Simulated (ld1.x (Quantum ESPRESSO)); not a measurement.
Cutoff test, Rh (Z = 45), PAW

- Element: rhodium
- Generator: ld1.x (Quantum ESPRESSO) 7.5
- Type: PAW
- Functional: LDA (PZ)
- Relativity: scalar-relativistic
- Frozen core: [Ar] 3d10
- Valence charge: 17
- Reference configuration: 4s2 4p6 4d8.5 5s0.5 5p0
- Partial waves: 4s (bound): rcut 1.30, rcutus 1.35 bohr; 5s (bound): rcut 1.30, rcutus 1.35 bohr; 4p (bound): rcut 1.45, rcutus 1.80 bohr; 5p (bound, empty): rcut 1.45, rcutus 1.80 bohr; 4d (bound): rcut 1.65, rcutus 2.10 bohr; 4d channel at 0.85 Ry: rcut 1.65, rcutus 2.10 bohr
- Local potential: all-electron potential smoothed inside 1.90 bohr (lloc = -2)
- Core correction: Bessel-smoothed model core inside 1.35 bohr
- Augmentation charge: BESSEL, radius 1.30 bohr

The pseudo-atom Hamiltonian at the reference potential is diagonalised in spherical Bessel functions j_l(qr) that vanish at 20 bohr, with q² up to the cutoff. All-electron valence levels (Ry): 4s -5.9512, 5s -0.3025, 4p -3.6019, 5p -0.0534, 4d -0.3632.

Q: How do the lowest levels (Ry) of each channel move with the cutoff, and are there ghosts?

A:

| cutoff (Ry) | s #1 | s #2 | p #1 | p #2 | p #3 | d #1 | f #1 | Σ f·Δε (mRy) |
| --- | --- | --- | --- | --- | --- | --- | --- | --- |
| 8 | -5.3018 | -0.2412 | -3.1495 | -0.0222 | 0.0692 | -0.1374 | 0.1118 | 5964.4 |
| 10 | -5.5456 | -0.2630 | -3.3583 | -0.0275 | 0.0666 | -0.2336 | 0.1118 | 3395.2 |
| 15 | -5.8177 | -0.2888 | -3.5629 | -0.0354 | 0.0633 | -0.3332 | 0.1118 | 763.8 |
| 21 | -5.9296 | -0.2997 | -3.5960 | -0.0396 | 0.0617 | -0.3614 | 0.1118 | 96.1 |
| 25 | -5.9425 | -0.3010 | -3.6008 | -0.0432 | 0.0604 | -0.3627 | 0.1118 | 29.6 |
| 30 | -5.9494 | -0.3019 | -3.6013 | -0.0481 | 0.0588 | -0.3629 | 0.1118 | 11.6 |
| 40 | -5.9509 | -0.3024 | -3.6017 | -0.0529 | 0.0573 | -0.3632 | 0.1118 | 2.8 |
| 50 | -5.9510 | -0.3025 | -3.6019 | -0.0531 | 0.0572 | -0.3632 | 0.1118 | 1.3 |
| 55 | -5.9511 | -0.3025 | -3.6019 | -0.0532 | 0.0572 | -0.3633 | 0.1118 | 1.0 |
| 60 | -5.9511 | -0.3025 | -3.6019 | -0.0532 | 0.0572 | -0.3633 | 0.1118 | 0.6 |
| 80 | -5.9512 | -0.3025 | -3.6019 | -0.0533 | 0.0572 | -0.3633 | 0.1118 | 0.2 |
| 400 | -5.9512 | -0.3025 | -3.6019 | -0.0533 | 0.0572 | -0.3633 | 0.1118 | 0.0 |

Result: no extra level below or beside the all-electron valence levels (s, p, d, f tested); 10 mRy is reached at 35 Ry and 1 mRy at 60 Ry.

Cost: the run behind this took 2 s on one thread (processor not recorded).
